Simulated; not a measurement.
This triplet is an excited state, 2.52 eV above the relaxed singlet at the level frozen-core CCSD(T)/cc-pVTZ // PBE0-D3(BJ)/def2-TZVP.

Species: CHNOSi, SMILES `[C-]#[N+][Si]O` (excited triplet) (charge 0, multiplicity 3).

Task: Give a relaxed geometry from the program with PBE0-D3(BJ)/def2-TZVP.

Result: This is not unique; one that fits is the end point of this relaxation, one of several conformers (outside a Z-matrix the atoms follow the SMILES, hydrogens last).
Cartesian coordinates (Å) in one orientation:
```xyz
5

C      2.418    -0.217     0.217
N      1.315     0.061    -0.097
Si    -0.235     0.523    -0.650
O     -1.513     0.229     0.338
H     -1.984    -0.596     0.192
```
